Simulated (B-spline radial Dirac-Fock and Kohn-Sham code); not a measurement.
# Radiative decay of the M3 hole in Cf⁵⁺

System: californium as Cf⁵⁺ in the configuration 1s2 2s2 2p6 3s2 3p6 3d10 4s2 4p6 4d10 4f14 5s2 5p6 5d10 5f7 6s2 6p6.

Input file task.json (cfg lists n, l and occupation; rrms is the nuclear radius in fm):

```json
{"items": [{
  "Z": 98,
  "q": 5,
  "cfg": [[1, 0, 2], [2, 0, 2], [2, 1, 6], [3, 0, 2], [3, 1, 6], [3, 2, 10], [4, 0, 2], [4, 1, 6], [4, 2, 10], [4, 3, 14], [5, 0, 2], [5, 1, 6], [5, 2, 10], [5, 3, 7], [6, 0, 2], [6, 1, 6]],
  "A": 251,
  "rrms": 5.8435,
  "do": ["binding", "quiet", "decay"],
  "holes": ["K", "L1", "L2", "L3", "M1", "M2", "M3", "M4", "M5", "N1", "N2", "N3", "N4", "N5", "N6", "N7"]
}]}
```

Launch: `python xray_run.py task.json out`

These are calculated numbers from a B-spline atomic structure program; the model is one-electron (LDA, Dirac) transition rates at Dirac-Fock energies.

```tsv
line	multipole	energy (eV)	rate (s⁻¹)	share (%)
M3-M4	E1	640.2	2.79e+11	0.0891
M3-M5	E1	876.9	6.95e+12	2.22
M3-N1	E1	3305.5	4.92e+13	15.7
M3-N2	E2	3496.4	1.81e+11	0.0577
M3-N3	E2	3829.6	1.54e+11	0.0492
M3-N4	E1	4130.6	2.27e+13	7.26
M3-N5	E1	4190.4	1.67e+14	53.5
M3-N6	E2	4588.5	4.73e+11	0.151
M3-N7	E2	4604.3	2.81e+12	0.899
M3-O1	E1	4705.8	1.31e+13	4.18
M3-O4	E1	4989.1	5.42e+12	1.73
M3-O5	E1	5001.9	4.11e+13	13.1
M3-P1	E1	5076.7	2.93e+12	0.936
M3-O7	E2	5131.8	1.42e+11	0.0455
```

The listed lines hold 100.0 % of the radiative rate. The radiative width is 0.206 eV in the length form and 0.205 eV in the velocity form; the two differ because the transition energies are not eigenvalue differences of the potential that gave the orbitals.
